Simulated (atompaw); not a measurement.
# PBEsol PAW (atompaw) dataset for mercury, scalar-relativistic all-electron reference.

mercury, PAW, made with atompaw 4.2.0.5 (PBEsol, scalar-relativistic). Core [Kr] 4d10 4f14, reference 5s2 5p6 5d10 6s0 6p0 (charge +2). Waves: 5s (bound); 6s (bound, empty); 5p (bound); 6p (bound, empty); 5d (bound); 5d channel at -0.85 Ry. Local part: bessel scheme, radius 2.20 bohr. Core correction: smooth core density matched at 2.05 bohr. Augmentation charge: besselshape compensation charge, radius 2.25 bohr; PAW radius 2.45 bohr; waves and projectors: bloechl.

All-electron outer shells of the reference configuration (PBEsol, scalar-relativistic, ld1.x):

| shell | level (eV) | outermost node (bohr) | outermost maximum (bohr) |
| --- | --- | --- | --- |
| 5s | -137.47 | 0.47 | 0.82 |
| 4f | -115.14 | – | 0.37 |
| 5p | -85.81 | 0.51 | 0.93 |
| 5d | -28.81 | 0.55 | 1.15 |
| 6s | -23.36 | 1.07 | 2.08 |
| 6p | -14.74 | 1.26 | 2.63 |

(1) Estimate the cutoffs (Ry, on a coarse ladder) from which the occupation-weighted sum of valence levels, in a spherical-Bessel basis at the reference potential, stays within 10 and 1 mRy of its value at 400 Ry.

(2) Does the potential have ghost states?

(3) Is the overlap operator S = 1 + Σ q|β⟩⟨β| positive definite (Bessel basis up to 400 Ry)?

Results:

(1) 40 Ry and 45 Ry.

(2) No extra level below or beside the all-electron valence levels (s, p, d, f tested).

(3) Yes: its lowest eigenvalue is 0.61 (s channel).

Cost: the atompaw run behind this needed 10 s on one thread (processor not recorded).
